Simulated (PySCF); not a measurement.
# Removing the step error of a finite difference

System: ClGa, singlet, geometry from GFN2-xTB (such geometries of metal compounds can be far from the true shape), atoms displaced at random by about 0.08 Å a coordinate. Level: PySCF with TPSS/6-31G, gradient. Sums are taken with unrounded values, so a last digit can differ.

Central differences of the energy along z of atom 2 gave a gradient component of -0.038583 Eh/bohr at step 0.05 and -0.040580 Eh/bohr at step 0.2 (atomic units).

Extrapolate to zero step.

The leading error of a symmetric difference goes as h², so A(h) = A0 + c h². Then c = (-0.040580 - (-0.038583))/(0.2² - 0.05²) = -0.0533 (atomic units) and A0 = -0.038583 - c × 0.05² = -0.038450 Eh/bohr. The analytic value from the same program and level (with grid response) is -0.038452 Eh/bohr: the smaller step missed it by -0.000131, the extrapolation by 0.000002.
